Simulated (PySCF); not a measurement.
Species: C₅H₇SSi₂ (doublet state).
Structure used (GFN2-xTB), in Å, numbered top down from 1:
```
atom  x, y, z in Å
C1     0.7450    3.5232    1.4767
C2     0.6798    2.5717    0.7455
Si3    0.6387    1.0970   -0.3621
C4    -0.7909    0.0041    0.0277
C5    -1.6892   -0.7481    0.3124
C6    -2.7770   -1.6366    0.6467
S7     2.4797    0.0181    0.0825
Si8    2.4164   -1.5851   -1.3301
H9     0.7979    4.3582    2.1146
H10    0.6579    1.4775   -1.7745
H11   -3.0585   -1.4997    1.6907
H12   -2.4716   -2.6719    0.4947
H13   -3.6408   -1.4244    0.0166
H14    3.5435   -2.4306   -0.9833
H15    2.4649   -1.0455   -2.6836
```

The hyperfine couplings belong to this conformer and change with its torsions.

As a line formula: `C#C[Si@H](C#CC)S[SiH2]` [radical].

Method: PySCF, UKS B3LYP, pcH-1 on C H S Si, non-relativistic, mean-field spin-orbit, GIAO. Isolated species at its GFN2-xTB geometry (one conformer only). A GFN2-xTB geometry isn't a minimum of the functional, and hyperfine couplings can be far from their values at a DFT geometry, by a factor of two or more for some ions and for spin on atoms past the first row. Stability of the SCF solution: not tested.

Task: Give the principal g shifts and their parts.

Result: 
```
                    Δg (ppt)      1      2      3
relativistic mass correction  -0.15  -0.15  -0.15
            gauge correction   0.00   0.02   0.02
   orbital Zeeman/spin–orbit  -0.02   3.14   8.19
                       total  -0.17   3.01   8.06
```

So g = 2.00215, 2.00533, 2.01038 and g_iso = 2.00596; the tensor is rhombic: the two nearest values differ by 39 % of g3 − g1. 

Task: Average each term over the three axes. Which is largest in size?

Result: The orbital-Zeeman/spin–orbit term 3.77, the mass correction -0.15 and the gauge correction 0.01 ppt, for a total of 3.64 ppt. The orbital-Zeeman/spin–orbit term is the largest in size. The mass correction is the same along every axis, so the anisotropy comes from the other two: their spans along these axes are 0.02 (gauge) and 8.21 ppt (orbital Zeeman/spin–orbit).

Task: What effective moment and Curie constant follow for a powder?

Result: With the mean of g² = 4.0239 and S(S+1) = 0.75: μ_eff = √(⟨g²⟩S(S+1)) = 1.737 μB and χT = 0.12505·⟨g²⟩·S(S+1) = 0.377 cm³ K/mol (cgs; spin-Hamiltonian part alone).

Task: In a frozen sample, at which fields do the three g values resonate at 9.5, 34, 94 and 263 GHz (hyperfine left aside), and which band first spreads them over more than twice a line width of 1.0 mT?

Result: 
```json
{"band": "X", "GHz": "9.5", "B(g3) mT": "337.62", "B(g2) mT": "338.47", "B(g1) mT": "339.01", "spread mT": "1.39"}
{"band": "Q", "GHz": "34.0", "B(g3) mT": "1208.34", "B(g2) mT": "1211.38", "B(g1) mT": "1213.31", "spread mT": "4.97"}
{"band": "W", "GHz": "94.0", "B(g3) mT": "3340.70", "B(g2) mT": "3349.11", "B(g1) mT": "3354.43", "spread mT": "13.73"}
{"band": "J", "GHz": "263.0", "B(g3) mT": "9346.86", "B(g2) mT": "9370.39", "B(g1) mT": "9385.27", "spread mT": "38.41"}
```

The spread grows in proportion to the frequency. Q band is the first where it exceeds 2.0 mT.

The largest Mulliken spin populations are on Si8 (+0.85) and S7 (+0.10). Si8 is the only atom above +0.15. The angles at Si8 add up to 328.7°, so it is pyramidal.

The HOMO–LUMO gaps are 4.65 eV among the α and 4.37 eV among the β orbitals.

Time and hardware: the PySCF run behind this (15 atoms in its input) needed 2.3 min of wall time on one thread of Arm Neoverse V2, with a peak memory of 1.1 GiB. The host was shared, so the time is rough.
